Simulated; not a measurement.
Reaction (substitution at a C–S bond): `C[S][Zn][NH2]` + `[Cl][Hf]([Cl])([Cl])[SeH]` → `C[Se][Hf]([Cl])([Cl])[Cl]` + `[NH2][Zn][SH]`

Isolated molecules relaxed with PBE0-D4/def2-TZVP; ΔE leaves out vibrations. CCSD(T)/CBS is the MP2 limit (def2-TZVPP, def2-QZVPP) plus CCSD(T) − MP2 in def2-TZVPP, frozen cores. Elements past krypton have def2 core potentials. For Hf, Se outer-core shells are correlated without core-valence functions, which leaves a few kJ/mol of doubt a bond. Scalar relativity is left out up to krypton. One conformer a species, not always the lowest.

`C[S][Zn][NH2]`:

```xyz
9

C    -0.179   -1.666   -1.204
S    -1.477   -0.494   -0.685
Zn   -0.386    0.901    0.540
N     0.627    2.017    1.552
H    -0.669   -2.409   -1.834
H     0.268   -2.177   -0.352
H     0.597   -1.176   -1.789
H     0.458    2.041    2.547
H     0.762    2.963    1.226
```

`[Cl][Hf]([Cl])([Cl])[SeH]`:

Cartesian coordinates in Å:
```
Cl -0.086 0.272 2.407
Hf -0.334 0.408 0.102
Cl 1.113 2.035 -0.706
Cl -2.528 0.831 -0.504
Se 0.247 -1.843 -0.949
H 1.588 -1.704 -0.349
```

`C[Se][Hf]([Cl])([Cl])[Cl]`:

Cartesian coordinates in Å:
```
C -1.057 0.547 -1.120
Se -1.317 -1.112 -0.082
Hf 0.880 -0.613 1.048
Cl 2.554 -0.514 -0.573
Cl 1.268 -2.322 2.566
Cl 0.723 1.456 2.113
H -1.891 1.209 -0.901
H -0.128 1.071 -0.877
H -1.033 0.278 -2.173
```

`[NH2][Zn][SH]`:

```xyz
6

N     0.917    0.584   -1.067
Zn   -0.198   -0.369    0.001
S    -1.520   -1.641    1.133
H     0.567    1.441   -1.471
H     1.859    0.747   -0.740
H    -1.625   -0.761    2.144
```

```csv
species,CCSD(T)/CBS(def2) energy (Eh)
`C[S][Zn][NH2]`,-2271.95901
`[Cl][Hf]([Cl])([Cl])[SeH]`,-3828.82210
`C[Se][Hf]([Cl])([Cl])[Cl]`,-3868.08108
`[NH2][Zn][SH]`,-2232.70843
```

(1) Work out ΔE.

Largest T1 diagnostic among the species: 0.015.

## Answers

(1) ΔE = (-3868.08108) + (-2232.70843) − (-2271.95901) − (-3828.82210) = -0.00840 Eh = -22.1 kJ/mol.

In def2-TZVPP, CCSD(T) changes the Hartree–Fock value by −14.7 kJ/mol (the triples alone add −2.0 kJ/mol) and MP2 changes it by −18.1 kJ/mol. At CCSD(T), def2-SVP lies +7.9 kJ/mol from the extrapolated value and def2-TZVPP −3.4 kJ/mol.

Wall times of runs on species here (6 to 9 atoms): PBE0-D4/def2-TZVPP single point (4 runs), 1.4 to 67 s each on 2 to 4 threads; CCSD(T)/def2-SVP single point (2 runs), 13 s to 2.9 min each on 2 to 4 threads, plus one NVIDIA H100 GPU for one of the runs; PBE0-D4/def2-TZVP relaxation (4 runs), 11 s to 4.8 min each on 2 to 4 threads, plus one NVIDIA H100 GPU for one of the runs; CCSD(T)/def2-TZVPP single point (2 runs), 1.9 to 5.1 min each on 2 to 4 threads, plus one NVIDIA H100 GPU for one of the runs. They ran on Arm Neoverse V1 or Arm Neoverse V2 (where recorded). Some hosts and some GPUs were shared, so the times are rough. The program was a development build.
